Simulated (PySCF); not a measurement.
Finite-field polarisability of S(2+) (sulfur, charge +2)

[Ne] 3s2 3p2, high-spin 3P determinant. Computed with PySCF 2.14 in ANO-RCC-VTZP (5s4p2d1f, 34 functions), with scalar relativity by spin-free X2C-1e. Frozen: [Ne]. Energy changes in a uniform field (μhartree):

| axis | F (au) | HF | MP2 | CCSD | CCSD(T) |
| --- | --- | --- | --- | --- | --- |
| x | 0.0051 | -99.744 | -95.895 | -95.438 | -95.350 |
| x | 0.0102 | -398.981 | -383.597 | -381.774 | -381.421 |
| y | 0.0052 | -99.107 | -96.229 | -95.205 | -95.097 |
| y | 0.0104 | -396.463 | -384.958 | -380.861 | -380.430 |

By symmetry the remaining axis equals y.

Question: Derive α along x at CCSD(T) from the two fields.

Answer: With ΔE = −αF²/2 − γF⁴/24, α = −(16 ΔE(F) − ΔE(2F))/(6F²) = 7.332 bohr³.

Question: And the mean polarisability at each level?

Answer: The components xx, yy, zz at CCSD(T) are 7.332, 7.034, 7.034, the third axis being equal by symmetry to one of the two computed. Means: HF 7.443, MP2 7.203, CCSD 7.141, CCSD(T) 7.133 bohr³.

The basis has no added diffuse functions, which lowers α.
